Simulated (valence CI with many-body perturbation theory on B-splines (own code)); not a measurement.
## Og85+: E2, M1 decay

Calculated by relativistic CI+MBPT: five valence electrons over a frozen Dirac-Fock core [Ar] 3d10, radial functions for each j: 9 s, 9 p, 8 d, 6 f, 3 g, 1 h, with the one-electron correlation potential Σ1 (screened to all orders), the two-electron term Σ2, the three-electron term Σ3, Breit, model QED; selected single and double excitations, second order for the rest (own B-spline code, finite nucleus).

No measured spectrum was set against this ion. As an estimate, large intervals hold to a few tenths of a per cent, small ones and those within an open d or f shell to about a per cent. Among the levels kept, up to 640 cm⁻¹ of a level comes from second order outside the variational space, and about a tenth of that is noise between levels of different J, which matters for small intervals. The start configuration was taken from a lighter ion of the sequence.

Lines 1 to 20 of 20 in falling wavelength, among levels below 2259.6 eV, chosen from the decays that carry over 1 % of a level's rate. Wavelengths and rates use the calculated energies. Electric multipoles are in the length gauge, E1 and E2 with the static RPA response of the core. Weak lines are less certain than strong ones. Lines between different terms over intervals too small for the method are left out, as are lines whose strength nearly cancels. The highest levels of a list are the least certain.

Levels are named by their leading jj configuration (3d3/2^4 stands for four electrons in 3d with j = 3/2), which in mixed levels can hold well under half, so a name can repeat and another be missing. Letters in brackets count levels of one name in rising energy.

| λ vac (Å) | Upper | Lower | Type | A (s⁻¹) | Branch % |
| --- | --- | --- | --- | --- | --- |
| 9.679 | (4s^2 4p1/2 4p3/2 4d5/2) J=7/2 [a] | (4s^2 4p1/2^2 4d5/2) J=5/2 | M1 | 9.36e+09 | 60.8 |
| 9.679 | (4s^2 4p1/2 4p3/2 4d5/2) J=7/2 [a] | (4s^2 4p1/2^2 4d5/2) J=5/2 | E2 | 5.50e+08 | 3.6 |
| 9.601 | (4s^2 4p1/2 4p3/2 4d5/2) J=9/2 | (4s^2 4p1/2^2 4d5/2) J=5/2 | E2 | 3.91e+09 | 60.1 |
| 9.566 | (4s^2 4p1/2 4p3/2 4d3/2) J=5/2 [a] | (4s^2 4p1/2^2 4d3/2) J=3/2 | M1 | 4.99e+09 | 7.3 |
| 9.566 | (4s^2 4p1/2 4p3/2 4d3/2) J=5/2 [a] | (4s^2 4p1/2^2 4d3/2) J=3/2 | E2 | 2.14e+09 | 3.1 |
| 9.548 | (4s^2 4p1/2 4p3/2 4d3/2) J=1/2 [a] | (4s^2 4p1/2^2 4d3/2) J=3/2 | M1 | 1.03e+10 | 14.3 |
| 9.543 | (4s^2 4p1/2 4p3/2^2) J=3/2 | (4s^2 4p1/2^2 4p3/2) J=3/2 | M1 | 1.62e+10 | 88.5 |
| 9.543 | (4s^2 4p1/2 4p3/2^2) J=3/2 | (4s^2 4p1/2^2 4p3/2) J=3/2 | E2 | 2.10e+09 | 11.5 |
| 9.492 | (4s^2 4p1/2 4p3/2 4d3/2) J=7/2 | (4s^2 4p1/2^2 4d3/2) J=3/2 | E2 | 4.37e+09 | 15.5 |
| 9.478 | (4s^2 4p1/2 4p3/2^2) J=5/2 | (4s^2 4p1/2^2 4p3/2) J=3/2 | E2 | 7.64e+09 | 23.7 |
| 9.478 | (4s^2 4p1/2 4p3/2^2) J=5/2 | (4s^2 4p1/2^2 4p3/2) J=3/2 | M1 | 2.70e+09 | 8.4 |
| 9.380 | (4s^2 4p1/2 4p3/2^2) J=1/2 | (4s^2 4p1/2^2 4p3/2) J=3/2 | M1 | 8.38e+09 | 60.2 |
| 9.380 | (4s^2 4p1/2 4p3/2^2) J=1/2 | (4s^2 4p1/2^2 4p3/2) J=3/2 | E2 | 5.50e+09 | 39.5 |
| 6.720 | (4s 4p1/2^2 4p3/2 4d3/2) J=5/2 [a] | (4s^2 4p1/2^2 4p3/2) J=3/2 | E2 | 1.34e+10 | 3.4 |
| 6.711 | (4s 4p1/2^2 4d3/2^2) J=3/2 | (4s^2 4p1/2^2 4d3/2) J=3/2 | E2 | 1.26e+10 | 4.1 |
| 6.681 | (4s 4p1/2^2 4p3/2 4d3/2) J=7/2 | (4s^2 4p1/2^2 4p3/2) J=3/2 | E2 | 2.46e+10 | 7.5 |
| 6.671 | (4s 4p1/2^2 4d3/2^2) J=5/2 | (4s^2 4p1/2^2 4d3/2) J=3/2 | E2 | 4.71e+10 | 11.8 |
| 6.620 | (4s 4p1/2^2 4d3/2^2) J=1/2 | (4s^2 4p1/2^2 4d3/2) J=3/2 | E2 | 4.01e+10 | 5.1 |
| 5.871 | (4s 4p1/2^2 4p3/2 4d5/2) J=1/2 | (4s^2 4p1/2^2 4p3/2) J=3/2 | E2 | 6.75e+10 | 1.8 |
| 5.579 | (4s^2 4p1/2 4p3/2 4f5/2) J=1/2 | (4s^2 4p1/2^2 4p3/2) J=3/2 | E2 | 7.47e+10 | 3.3 |

The run behind this needed 6.9 min of wall time on one thread of Arm Neoverse N1. The host was shared with other jobs.
